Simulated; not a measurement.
Ru III, 42 electrons, occupied as [Kr] 4d6. All-electron calculation, scalar-relativistic Kohn-Sham, PBE, spin-polarised, spherical densities, point nucleus; open shells are filled with parallel spins first (spin-orbit coupling, left out, can overturn this in heavy ions). Program: a radial shooting solver on a logarithmic mesh with Libxc functionals.

Normalised radial functions P(r) = r R(r), r in bohr:

r,4d down
0.00383,0.0000
0.005027,0.0001
0.006545,0.0002
0.008591,0.0004
0.01119,0.0009
0.01468,0.0018
0.01927,0.0038
0.0251,0.0076
0.03294,0.0153
0.04289,0.0291
0.0563,0.0546
0.0739,0.0973
0.09623,0.1602
0.1263,0.2467
0.1645,0.3387
0.2159,0.4082
0.2834,0.3994
0.369,0.2678
0.4843,-0.0052
0.6306,-0.3498
0.8278,-0.6730
1.078,-0.8410
1.415,-0.8166
1.857,-0.6460
2.418,-0.4288
3.174,-0.2260
4.133,-0.0920
5.425,-0.0248

4d down: eigenvalue -22.334 eV, 1 radial node at r = 0.482 bohr, <r> = 1.54 bohr, 90 % of the charge inside 2.45 bohr.

The run behind this took 0.26 s of wall time on one thread (processor not recorded).
